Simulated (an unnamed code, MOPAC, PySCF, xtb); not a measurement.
Donor–acceptor adduct: BGeH5 (SMILES [BH2][GeH3]) (first 7 atoms) with H2O (SMILES O); geometry from B3LYP-D3(BJ)/def2-TZVP, rigid monomers moved along the line of their centres of mass till B1···O8 is 1.58 Å.
(charge 0, multiplicity 1):
```xyz
10

B      1.223     0.288     0.802
Ge    -0.619    -0.018    -0.129
H      2.033    -0.566     0.588
H      1.627     1.413     0.764
H     -0.564     0.027    -1.670
H     -1.246    -1.397     0.237
H     -1.707     1.010     0.294
O      0.866     0.078     2.323
H      0.494    -0.798     2.499
H      0.230     0.733     2.644
```

Monomers are frozen at their geometry in the pair; levels with a basis set take the counterpoise correction. Rows marked so take none.

Correlated levels freeze the cores. Filled d and f shells under p-block atoms count as core. CBS: X⁻³ extrapolation of the correlation energy, Hartree–Fock from the larger set. Rows in 6-31G* carry no dispersion term and start afresh at each structure (6-31G* with six Cartesian d functions); the Pople sets are all-electron and without relativity. The state reached by PM3 isn't checked.

The values were computed with the unnamed code with Gaussian orbitals; MOPAC for PM3 (differences of heats of formation); PySCF for 6-31G* rows, the dispersion terms; xtb for the GFN methods.

```csv
level,interaction energy (meV)
PM3,-2020.3
GFN2-xTB,-981.0
HF/6-31G* (no counterpoise),-728.8
HF/aug-cc-pVTZ,-581.3
PBE-D3(BJ)/def2-TZVPPD,?
B3LYP-D3(BJ)/def2-TZVPPD,-973.6
B3LYP-D4/def2-TZVPPD,-962.3
CCSD(T)/aug-cc-pVDZ,?
"MP2/CBS(aug-cc-pVDZ, aug-cc-pVTZ) + ΔCCSD(T)/aug-cc-pVDZ",-953.8
```

Task: Fill in the missing entries.

Result: 
- PBE-D3(BJ)/def2-TZVPPD, interaction energy (meV): -1113.1
- CCSD(T)/aug-cc-pVDZ, interaction energy (meV): -705.5
